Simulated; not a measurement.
`F[SiH](F)[SiH2]Cl` → Cl• + `F[SiH](F)[SiH2]`• at 298.15 K and 1 bar (homolysis of the Cl–Si bond).

Isolated molecules relaxed with PBE0-D4/def2-TZVP; ΔE leaves out vibrations. CBS: MP2 limit from def2 TZ/QZ plus the TZ coupled-cluster correction, frozen cores. This one scheme is used for every species, atoms too. No spin–orbit coupling; open shells (•) take unrestricted orbitals. Spin–orbit coupling would lower the free atoms: a little for Cl. Each species was taken in one conformer, which may not be the lowest.

```json
{"species": "`F[SiH](F)[SiH2]Cl`", "CCSD(T)/CBS energy (Eh)": "-1239.50061", "H − E (kJ/mol)": "110.4", "S (J/(mol·K))": "367.2"}
{"species": "Cl•", "CCSD(T)/CBS energy (Eh)": "-459.70966", "H − E (kJ/mol)": "6.2", "S (J/(mol·K))": "168.3"}
{"species": "`F[SiH](F)[SiH2]`•", "CCSD(T)/CBS energy (Eh)": "-779.61958", "H − E (kJ/mol)": "98.0", "S (J/(mol·K))": "335.8"}
```

H − E and S are ideal-gas, rigid-rotor, harmonic terms from PBE0-D4/def2-TZVP, for one conformer and one mirror image of each species, with the whole ground term of open shells counted as degenerate. 1 Eh = 2625.50 kJ/mol, R = 8.31446 J/(mol·K).

**Question.** By hand: ΔE, ΔH, ΔS and ΔG.

**Answer.** ΔE = (-459.70966) + (-779.61958) − (-1239.50061) = 0.17137 Eh = 449.9 kJ/mol. Δ(H − E) = 6.2 + 98.0 − 110.4 = -6.2, so ΔH = 443.7 kJ/mol. ΔS = 168.3 + 335.8 − 367.2 = 136.9 J/(mol·K). ΔG = 443.7 − 298.15 × (136.9)/1000 = 402.9 kJ/mol.

**Question.** By hand: the equilibrium constant, and the temperature at which ΔG would vanish if ΔH and ΔS stayed fixed.

**Answer.** log₁₀ K = −ΔG/(RT ln 10) = -70.6. ΔG = 0 at ΔH/ΔS = 3241 K, far beyond where these terms or the molecules hold.

The number of gas molecules changes by +1, which sets the sign of ΔS. A doubt of 5 kJ/mol in ΔE shifts log₁₀ K by 0.9 here. Other conformers and mirror images would add mixing entropy, several J/(mol·K) or more a flexible species. Modes under 60 cm⁻¹, often nearly free rotors, make the harmonic entropy too high. These are equilibria of isolated gas molecules and say nothing of rates. Largest T1 diagnostic: 0.014 (customary marks: 0.02 for closed shells, 0.045 for open ones).

Wall times of runs on species here (7 to 8 atoms): PBE0-D4/def2-TZVP relaxation (2 runs), 20 to 59 s each; PBE0-D4/def2-TZVP vibrational analysis (2 runs), 93 s to 2.3 min each. They ran on 2 to 4 threads of AMD EPYC 7R13 or Arm Neoverse V1. The hosts were shared, and the program was a development build.
